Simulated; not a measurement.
Values are calculated unless marked as measured or tabulated.
Tm V, configuration [Kr] 4d10 4f11 5s2 5p5.5 6p0.5 (fractional occupations, a model configuration).

Code: a radial shooting solver on a logarithmic mesh with Libxc functionals. Model: scalar-relativistic Kohn-Sham, PW91, spin-polarised, spherical densities, finite nucleus; open shells are filled with parallel spins first (spin-orbit coupling, left out, can overturn this in heavy ions); Fermi nuclear charge, rms radius 5.2256 fm.

Energy parts (eV):
total: -369077.53
kinetic: 401090.27
electron-nucleus: -903257.99
Hartree: 140832.40
exchange-correlation: -7742.21

Orbitals (lengths in bohr, moments of r in powers of bohr; <r^-3> diverges for s and p1/2):
orbital  occ.  eigenvalue (eV)      <r^2>  <r^-3>
1s up       1        -59339.62  0.0005486       -
1s down     1        -59339.57  0.0005486       -
2s up       1        -10061.95   0.008517       -
2s down     1        -10061.88   0.008516       -
2p up       3        -8892.622   0.006945   15130
2p down     3        -8892.549   0.006945   15130
3s up       1        -2309.646    0.05583       -
3s down     1        -2308.165    0.05579       -
3p up       3        -1955.452    0.05628    3278
3p down     3        -1953.968    0.05623    3282
3d up       5        -1517.446    0.04690   432.9
3d down     5        -1516.302    0.04684   433.4
4s up       1        -504.4752     0.2787       -
4s down     1        -501.4577     0.2788       -
4p up       3        -387.7419     0.3156   747.6
4p down     3        -384.7799     0.3158   746.5
4d up       5        -232.5625     0.3734   83.54
4d down     5        -229.6480     0.3741   83.35
4f up       7         -61.8971     0.6272   12.92
4f down     4         -59.1177     0.6422   12.79
5s up       1        -105.8033      1.544       -
5s down     1        -103.9782      1.558       -
5p up       3         -76.5103      2.039   111.9
5p down   2.5         -74.9738      2.065   109.7
6p up     0.5         -28.5538      10.68   22.56

The highest occupied level is 6p up at -28.554 eV. The spin density at the nucleus is -1.32 e/bohr^3 (1s -0.47, 2s -0.71, 3s -10.88, 4s 3.33, 5s 7.42). The electron density at the nucleus is 1.002e+06 e/bohr^3 (large components only). Summed over all electrons, <r^2> = 33.85 bohr^2, which gives a Langevin (diamagnetic) susceptibility term of -26.8 x 10^-6 cm^3/mol. The density falls to 0.001 e/bohr^3 at r = 3.66 bohr.

Timing: the calculation behind this took 0.27 s (wall time) on one thread (processor not recorded).
